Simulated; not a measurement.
C₂H₇Si, charge +1, singlet, at a GFN2-xTB geometry (a state made from the parent by changing its charge). Base run: SVWN5/3-21G.

The program was given this input:
Input:
```yaml
crystal:
  periodic: [false, false, false]
  atoms:
    - {symbol: C, position_ang: [-1.62624337, 0.42156134, 0.24093398]}
    - {symbol: Si, position_ang: [-0.01517533, -0.46770443, -0.11314381]}
    - {symbol: C, position_ang: [1.64961158, 0.38961387, -0.04419203]}
    - {symbol: H, position_ang: [-1.75531671, 1.28942386, -0.40852102]}
    - {symbol: H, position_ang: [-2.49438178, -0.22638763, 0.09746173]}
    - {symbol: H, position_ang: [-1.66131237, 0.78933846, 1.26805999]}
    - {symbol: H, position_ang: [-0.05043763, -1.88106441, -0.45682353]}
    - {symbol: H, position_ang: [2.13026988, 0.40874414, -1.02434443]}
    - {symbol: H, position_ang: [2.33849013, -0.12300738, 0.63050550]}
    - {symbol: H, position_ang: [1.56493392, 1.42376383, 0.29722346]}
basis:
  gaussian:
    orbitals: 3-21G.json
hamiltonian:
  xc: {name: SVWN5}
total_charge: 1
```
The basis file holds 3-21G in the JSON format of the Basis Set Exchange.

Each row names what was changed in the base input (with any setting that the change needs).

| change | E (Eh) |
|---|---|
| base | -365.72320 |
| functional = pbe0 | … |
| functional = lc_wpbe | … |
| functional = B2GP-PLYP | -367.31015 |
| functional = hse06 | -367.42633 |
| functional = pbe | -367.38744 |
| functional = PBE-QIDH | -367.25832 |
| functional = PBE0-DH | … |
| functional = wB97M-V | -367.58828 |
| functional = B97M-V | -367.58464 |
| functional = hf | -366.51882 |
| functional = pbe; dispersion = d4 | … |
| functional = b3lyp; dispersion = d4 | -367.69356 |

Problem. Some entries are withheld; supply them.

Solution. 
- functional = pbe0, E (Eh): -367.43806
- functional = lc_wpbe, E (Eh): -367.50713
- functional = PBE0-DH, E (Eh): -367.39124
- functional = pbe; dispersion = d4, E (Eh): -367.39225

Total energies compare only within one method and basis.
